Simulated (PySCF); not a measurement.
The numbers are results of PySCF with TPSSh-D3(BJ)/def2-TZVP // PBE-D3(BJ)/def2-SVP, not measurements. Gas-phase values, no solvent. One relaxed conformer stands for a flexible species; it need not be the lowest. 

Reference species: [Zn(N(CH3)2)2] (neutral, multiplicity 1).

- HOMO–LUMO gap = 4.47 eV
- LUMO = -0.57 eV

Changed species: [Zn(H)2] (2 of 2 N(CH3)2 replaced by H; the reference has 0 of 2 N(CH3)2 replaced by H).

### Question
Predict the effect on the HOMO–LUMO gap and LUMO.

### Answer
the HOMO–LUMO gap rises by 2.09 eV, to 6.56 eV; the LUMO drops by 0.37 eV, to -0.94 eV.
